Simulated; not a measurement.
Calculated with an electronic-structure code (gas phase, PBE0-D4/def2-TZVP geometries, no zero-point term in ΔE). CCSD(T)/CBS is the MP2 limit (def2-TZVPP, def2-QZVPP) plus CCSD(T) − MP2 in def2-TZVPP, frozen cores. This one scheme is used for every species. Functionals use def2-TZVPP. B3LYP here is the variant with VWN-RPA as its local correlation; programs differ in this. One conformer a species, not always the lowest.

Consider the ligand exchange at the Si–N bond: `CO[SiH2]N[SiH2]F` + NH₃ → `CO[SiH2]N` + `N[SiH2]F`.

| level | ΔE (kJ/mol) |
| --- | --- |
| B3LYP-D4 | 4.6 |
| SCS-MP2/def2-TZVPP | 6.4 |
| MP2/def2-QZVPP | 6.4 |
| MP2/CBS(def2) | 5.9 |

Task: What does CCSD(T)/CBS give? (Best estimate.)

Result: Computed: +6.8 kJ/mol. The listed levels differ from it by -2.2, -0.4, -0.4, -0.9 kJ/mol.

Largest T1 diagnostic among the species: 0.011.

The D4 term adds +5.4 kJ/mol with B3LYP and +3.2 kJ/mol with PBE0; it sums over pairs of atoms, weighted by their polarisabilities, and B3LYP, whose exchange is more repulsive, gets the larger term. In def2-TZVPP, CCSD(T) changes the Hartree–Fock value by +5.5 kJ/mol (the triples alone add +1.0 kJ/mol) and MP2 changes it by +4.6 kJ/mol.

CCSD(T)/CBS has its own doubt, a few kJ/mol and more with outer-core shells, so smaller differences from it don't rank the levels.

Wall-clock times of runs on species here (4 to 14 atoms): PBE0-D4/def2-TZVPP single point (4 runs), 0.46 to 3.4 s each on 2 threads, plus one NVIDIA H100 GPU for one of the runs; PBE0-D4/def2-TZVP vibrational analysis (2 runs), 7.5 to 43 s each on 2 threads. The processor was AMD EPYC 7R13 (where recorded). Some hosts and some GPUs were shared, so the times are rough. The program was a development build.
